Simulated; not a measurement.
Geometry optimisation, RHF/def2-SVP.

input.yaml

```yaml
crystal:
  periodic: [false, false, false]
  atoms:
    - { symbol: Al, position_ang: [0.159323, -0.77436, -0.411887] }
    - { symbol: H, position_ang: [-0.105237, 0.502068, 2.021452] }
    - { symbol: C, position_ang: [1.93376, -0.178074, -1.017875] }
    - { symbol: H, position_ang: [2.522012, -1.065865, -1.280837] }
    - { symbol: H, position_ang: [1.812711, 0.37714, -1.954867] }
    - { symbol: C, position_ang: [2.743532, 0.67827, -0.02554] }
    - { symbol: H, position_ang: [3.732699, 0.924499, -0.41921] }
    - { symbol: H, position_ang: [2.243002, 1.625086, 0.19463] }
    - { symbol: H, position_ang: [2.893781, 0.161385, 0.925571] }
    - { symbol: C, position_ang: [-1.588647, -0.217687, -1.122759] }
    - { symbol: H, position_ang: [-2.324957, -0.989015, -0.87362] }
    - { symbol: H, position_ang: [-1.892079, 0.660731, -0.536961] }
    - { symbol: C, position_ang: [-1.664348, 0.125443, -2.618049] }
    - { symbol: H, position_ang: [-2.664745, 0.45633, -2.907194] }
    - { symbol: H, position_ang: [-0.971196, 0.925343, -2.888494] }
    - { symbol: H, position_ang: [-1.418916, -0.735293, -3.245906] }
    - { symbol: F, position_ang: [0.117991, -1.937878, 0.800459] }
    - { symbol: H, position_ang: [-0.079585, -0.209823, 2.030287] }
basis:
  gaussian: { orbitals: def2-SVP }
hamiltonian:
  xc: hf
relax:
  f_tol: 0.03
  max_steps: 50
output:
  orbitals: {}
```

Launched with:

```bash
$ dft run input.yaml --threads 4 --pin off --max-ram 5120MiB --backend cpu --events-out ev --progress --plain --runs-dir out
```

Q: Where does it end, and by what steps?

A: The run converged. The force dipped under the threshold on the way, but the program's further checks kept it going. After 28 steps the energy has fallen by 0.135 eV; H2 moved furthest, 1.31 Å.

| step | energy less start (eV) | largest force component (eV/Å) | accepted |
| --- | --- | --- | --- |
| 0 | 0.0000 | 1.579 | yes |
| 1 | -0.0780 | 0.475 | yes |
| 2 | -0.0848 | 0.575 | yes |
| 3 | -0.0941 | 0.295 | yes |
| 4 | -0.0968 | 0.210 | yes |
| 5 | -0.0993 | 0.141 | yes |
| 6 | -0.0967 | 0.153 | no |
| 7 | -0.1006 | 0.030 | yes |
| 8 | -0.1031 | 0.105 | yes |
| 9 | -0.1053 | 0.237 | yes |
| 10 | -0.1079 | 0.153 | yes |
| 11 | -0.1119 | 0.094 | yes |
| 12 | -0.1103 | 0.225 | no |
| 13 | -0.1150 | 0.125 | yes |
| 14 | -0.1174 | 0.137 | yes |
| 15 | -0.1196 | 0.089 | yes |
| 16 | -0.1215 | 0.209 | yes |
| 17 | -0.1243 | 0.140 | yes |
| 18 | -0.1266 | 0.053 | yes |
| 19 | -0.1282 | 0.069 | yes |
| 20 | -0.1297 | 0.096 | yes |
| 21 | -0.1310 | 0.060 | yes |
| 22 | -0.1322 | 0.093 | yes |
| 23 | -0.1326 | 0.083 | yes |
| 24 | -0.1337 | 0.037 | yes |
| 25 | -0.1341 | 0.014 | yes |
| 26 | -0.1346 | 0.029 | yes |
| 27 | -0.1345 | 0.102 | no |
| 28 | -0.1350 | 0.021 | yes |

```xyz
18
Properties=species:S:1:pos:R:3
Al 0.131 -0.609 -0.407
H -0.438 1.504 2.800
C 1.830 0.103 -1.095
H 2.108 -0.513 -1.962
H 1.633 1.094 -1.524
C 3.010 0.179 -0.115
H 3.913 0.564 -0.597
H 2.790 0.834 0.731
H 3.255 -0.802 0.299
C -1.602 -0.609 -1.334
H -1.913 -1.656 -1.442
H -2.341 -0.179 -0.646
C -1.679 0.099 -2.694
H -2.679 0.037 -3.129
H -1.429 1.160 -2.614
H -0.986 -0.337 -3.419
F 0.151 -1.314 1.101
H -0.306 0.773 2.717
```

Whether the end is a true minimum wasn't checked by a vibrational analysis.

The run took 37 s on 4 threads of Intel(R) Xeon(R) 6975P-C (Granite Rapids) (shared host), peak memory 0.42 GiB.
